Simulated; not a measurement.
Born–Oppenheimer molecular dynamics of CH$_{3}$BF$_{2}$OSi (9 atoms, charge 0, multiplicity 1). It starts from a relaxed structure.

Computed with an electronic-structure code, UKS BHLYP/STO-3G.

```
ensemble                      : NVE (velocity Verlet)
time step                     : 0.5 fs
steps asked                   : 169
starting velocities drawn for : 200 K
masses                        : H 3.016 u
seed                          : 735713
```

First frame:

```xyz
9
Properties=species:S:1:pos:R:3
F 1.096 -1.482 1.135
C 0.817 -0.443 0.244
B -0.083 -0.693 -1.088
O -1.038 0.249 -1.005
Si -0.579 0.798 0.578
F -0.283 2.384 0.546
H 1.756 0.084 -0.008
H 0.015 -1.462 -1.956
H -1.613 0.519 1.537
```

Question: What does the run give?

Answer: All steps were run.

* steps done: 169
* time covered: 84.5 fs
* mean temperature over the second half: 101 K
* spread of the potential energy over the second half: 2.0 meV per atom
* mean potential energy of the second half above the start: 10.0 meV per atom

The conserved energy stayed within 0.049 meV per atom of its start (net change 0.044 meV per atom), so the integration is sound. Over the second half the temperature averaged 0.51 of the 200 K drawn at the start: a run that starts near a minimum puts about half its kinetic energy into the potential. A run of 0.085 ps of so small a system gives no equilibrium averages. Limits of this set-up: minimal basis.

Question: What happens to the structure?

Answer: The same pairs are bonded in the first frame and the last. Pairs count as bonded within 1.25 times the sum of covalent radii (0.12 Å more for H–H). The details hang on the random start.

Question: How do temperature and energy run in time?

Answer: 
```
time (fs)  T (K)  potential energy less start (eV)  conserved less start (meV/atom)
        0    200                             0.000                             0.00
        4    115                             0.077                             0.05
        8     87                             0.102                             0.02
       12     58                             0.129                             0.05
       16    112                             0.080                             0.01
       20    101                             0.090                             0.04
       24    124                             0.069                             0.01
       28     62                             0.125                             0.05
       32    101                             0.090                             0.02
       36     89                             0.101                             0.04
       40    100                             0.090                             0.02
       44     68                             0.120                             0.05
       48    117                             0.075                             0.01
       52     87                             0.103                             0.05
       56    139                             0.055                             0.01
       60    109                             0.083                             0.04
       64     97                             0.094                             0.02
       68     67                             0.121                             0.05
       72    119                             0.074                             0.01
       76     97                             0.093                             0.04
       80    119                             0.073                             0.02
       84     75                             0.114                             0.04
```

Time of the run: 12 min on 1 thread of Intel(R) Xeon(R) Platinum 8259CL CPU @ 2.50GHz (Skylake/Cascade Lake), with other jobs on the host, peak memory 0.16 GiB.
